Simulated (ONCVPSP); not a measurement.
**revPBE ONCV dataset for boron (B), scalar-relativistic all-electron reference.**

The input file (ONCVPSP 4.0.1):

```
# ATOM AND REFERENCE CONFIGURATION
# atsym  z   nc   nv     iexc    psfile
  B 5.00    1    2  -102130      upf
#
#   n    l    f
    1    0    2.00
    2    0    2.00
    2    1    1.00
#
# PSEUDOPOTENTIAL AND OPTIMIZATION
# lmax
    1
#
#   l,   rc,      ep,       ncon, nbas, qcut
    0    1.60    0.00    4    8    3.80
    1    2.35    0.00    3    6    5.50
#
# LOCAL POTENTIAL
# lloc, lpopt,  rc(5),   dvloc0
    4    5    1.35    6.00
#
# VANDERBILT-KLEINMAN-BYLANDER PROJECTORs
# l, nproj, debl
    0    2    1.70
    1    2    2.80
#
# MODEL CORE CHARGE
# icmod, fcfact, rcfact
    0    0.00    0.00
#
# LOG DERIVATIVE ANALYSIS
# epsh1, epsh2, depsh
   -2.00    5.00    0.02
#
# OUTPUT GRID
# rlmax, drl
    6.00    0.01
#
# TEST CONFIGURATIONS
# ncnf
    4
# nvcnf
#   n    l    f
    2
    2    0    2.00
    2    1    0.00
#
    2
    2    0    1.00
    2    1    0.00
#
    2
    2    0    2.00
    2    1    0.50
#
    2
    2    0    1.00
    2    1    1.00
#
```

Command:

```bash
oncvpsp.x < B.dat > B.out
```

The program printed (shortened: citation, most of the input echo, consistency checks and plot data are left out):

```
ONCVPSP  (Optimized Norm-Conservinng Vanderbilt PSeudopotential)
scalar-relativistic version 4.0.1

#   n    l    f        energy (Ha)
    1    0    2.00    -6.6440654E+00
    2    0    2.00    -3.4782448E-01
    2    1    1.00    -1.3111004E-01

Reference configufation results
  iterations    23
  all-electron total energy (Ha)   -2.46449638D+01

Begin loop to  construct optimized pseudo wave functions
and semi-local pseudopoentials for all angular momenta

   Wellstate for l =  0  n =  4
     eigenvalue =   1.3522
     asymptotic potential =   1.8522
     half-point radius =  4.5230

Calculating optimized projector #   1

 for l=   0

    Fraction of norm inside rc  0.396064
    Optimizing pswf for qcut=   3.80 a_B^-1,  ecut=   7.23 Ha
    Residual kinetic energy error=  2.28D-03 Ha

    Energy error per electron        Cutoff
         Ha          eV             Ha
         0.01000     0.27211        4.21
         0.00100     0.02721       13.18
         0.00010     0.00272       59.56
         0.00001     0.00027       70.91

Calculating optimized projector #   2

 for l=   0

    Fraction of norm inside rc  0.102296
    Optimizing pswf for qcut=   3.80 a_B^-1,  ecut=   7.23 Ha
    Residual kinetic energy error=  4.36D-03 Ha

    Energy error per electron        Cutoff
         Ha          eV             Ha
         0.01000     0.27211        5.72
         0.00100     0.02721        9.91
         0.00010     0.00272       32.43
         0.00001     0.00027       63.01

   Wellstate for l =  1  n =  5
     eigenvalue =   2.6689
     asymptotic potential =   3.1689
     half-point radius =  4.4192

Calculating optimized projector #   1

 for l=   1

    Fraction of norm inside rc  0.601343
    Optimizing pswf for qcut=   5.50 a_B^-1,  ecut=  15.15 Ha
    Residual kinetic energy error=  4.45D-07 Ha

    Energy error per electron        Cutoff
         Ha          eV             Ha
         0.01000     0.27211        6.17
         0.00100     0.02721        8.91
         0.00010     0.00272       11.16
         0.00001     0.00027       12.96

Calculating optimized projector #   2

 for l=   1

    Fraction of norm inside rc  0.204327
    Optimizing pswf for qcut=   5.50 a_B^-1,  ecut=  15.15 Ha
    Residual kinetic energy error=  7.72D-05 Ha

    Energy error per electron        Cutoff
         Ha          eV             Ha
         0.01000     0.27211       10.44
         0.00100     0.02721       12.91
         0.00010     0.00272       14.92
         0.00001     0.00027       30.45

Construct Vanderbilt / Kleinmman-Bylander projectors

B matrix Hermiticity error, ll=   0
   1   2   -4.7261E-05

  Orthonormal projector coefficients  1.6103E+00 -1.3923E+00

B matrix Hermiticity error, ll=   1
   1   2    2.6023E-06

  Orthonormal projector coefficients -4.8651E+00 -7.2027E-01

Pseudoatom total energy   -2.591745

Diagnostic tests using Vanderbilt-Kleinman-Bylander pseudopotentials
  1 or more projectors used as specified by nproj input data

   l    rcore       rmatch      e in        delta e   norm test  slope test

   0   1.6086685   1.6575111  -0.3478245  -0.0000020   1.0000184   1.0000409
   0   1.6086685   1.6575111   1.3521755   0.0000002   1.0000985   1.0000985

   1   2.3590509   2.4306768  -0.1311100  -0.0000029   0.9999947   0.9999779
   1   2.3590509   2.4306768   2.6688900  -0.0000257   0.9999890   0.9999890

 Testing for bound ghosts
   n   l    E NL Schr. Eq   E Basis Diag.   E Cutoff

   1   0       -0.347827       -0.338229    100.78

   2   1       -0.131113       -0.127985     27.63

 Testing for highly-localized positive-energy ghosts
       l    <radius>/rc     E Basis Diag.   E Cutoff

Test configuration 0

   n   l     f        eae           eps        diff
   1   0  2.0000   -6.64406540
   2   0  2.0000   -0.34782448   -0.34782651   -2.02D-06
   2   1  1.0000   -0.13111004   -0.13111298   -2.95D-06

    Total energies and differences
      AE_ref= -2.46449638D+01  AE_tst= -2.46449638D+01  dif=  0.00D+00
      PS_ref= -2.59174536D+00  PS_tst= -2.59174536D+00  dif=  2.66D-15
      PSP excitation error= -2.66D-15

Test configuration 1

   n   l     f        eae           eps        diff
   1   0  2.0000   -7.12174880
   2   0  2.0000   -0.71757012   -0.71544250    2.13D-03

    Total energies and differences
      AE_ref= -2.46449638D+01  AE_tst= -2.43447393D+01  dif=  3.00D-01
      PS_ref= -2.59174536D+00  PS_tst= -2.29297382D+00  dif=  2.99D-01
      PSP excitation error=  1.45D-03

Test configuration 2

   n   l     f        eae           eps        diff
   1   0  2.0000   -7.76804020
   2   0  1.0000   -1.15666347   -1.15338787    3.28D-03

    Total energies and differences
      AE_ref= -2.46449638D+01  AE_tst= -2.34100552D+01  dif=  1.23D+00
      PS_ref= -2.59174536D+00  PS_tst= -1.36090419D+00  dif=  1.23D+00
      PSP excitation error=  4.07D-03

Test configuration 3

   n   l     f        eae           eps        diff
   1   0  2.0000   -6.85818332
   2   0  2.0000   -0.51999061   -0.51963012    3.60D-04
   2   1  0.5000   -0.29541249   -0.29435003    1.06D-03

    Total energies and differences
      AE_ref= -2.46449638D+01  AE_tst= -2.45396576D+01  dif=  1.05D-01
      PS_ref= -2.59174536D+00  PS_tst= -2.48663499D+00  dif=  1.05D-01
      PSP excitation error=  1.96D-04

Test configuration 4

   n   l     f        eae           eps        diff
   1   0  2.0000   -7.13889309
   2   0  1.0000   -0.72109383   -0.72309144   -2.00D-03
   2   1  1.0000   -0.49298203   -0.49317017   -1.88D-04

    Total energies and differences
      AE_ref= -2.46449638D+01  AE_tst= -2.41162392D+01  dif=  5.29D-01
      PS_ref= -2.59174536D+00  PS_tst= -2.06221231D+00  dif=  5.30D-01
      PSP excitation error= -8.08D-04
```

The run took about 2.8 s on one core of a shared server CPU.
